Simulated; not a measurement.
C II, configuration [He] 2s2 3d1 (not the ground configuration).

Method: non-relativistic Kohn-Sham, PBE, spin-polarised, spherical densities, point nucleus; open shells are filled with parallel spins first; computed with a radial shooting solver on a logarithmic mesh with Libxc functionals.

Energy parts (eV):
| part | energy |
|---|---|
| total | -998.773 |
| kinetic | 996.316 |
| electron-nucleus | -2230.131 |
| Hartree | 356.707 |
| exchange-correlation | -121.666 |

Orbitals (lengths in bohr, moments of r in powers of bohr; r(90%) holds 90 % of the orbital's charge):
| orbital | occ. | eigenvalue (eV) | r(90%) |
|---|---|---|---|
| 1s up | 1 | -301.7862 | 0.485 |
| 1s down | 1 | -301.7958 | 0.485 |
| 2s up | 1 | -33.9163 | 2.14 |
| 2s down | 1 | -33.6910 | 2.13 |
| 2p up | 0 | -25.3244 | 2.21 |
| 2p down | 0 | -25.1169 | 2.19 |
| 3s up | 0 | -8.2705 | 6.07 |
| 3d up | 1 | -4.6554 | 7.25 |

The highest occupied level is 3d up at -4.655 eV. The configuration is held as typed, so some empty levels lie below it. The electron density at the nucleus is 130.6 e/bohr^3. The spin density at the nucleus is -0.04939 e/bohr^3 (1s -0.00077, 2s -0.04862), a Fermi contact field of -2.59 T. Summed over all electrons, <r^2> = 30.61 bohr^2, which gives a Langevin (diamagnetic) susceptibility term of -24.2 x 10^-6 cm^3/mol. The density falls to 0.001 e/bohr^3 at r = 4.26 bohr.

Time and hardware: the run behind this took 0.06 s on one thread (processor not recorded).
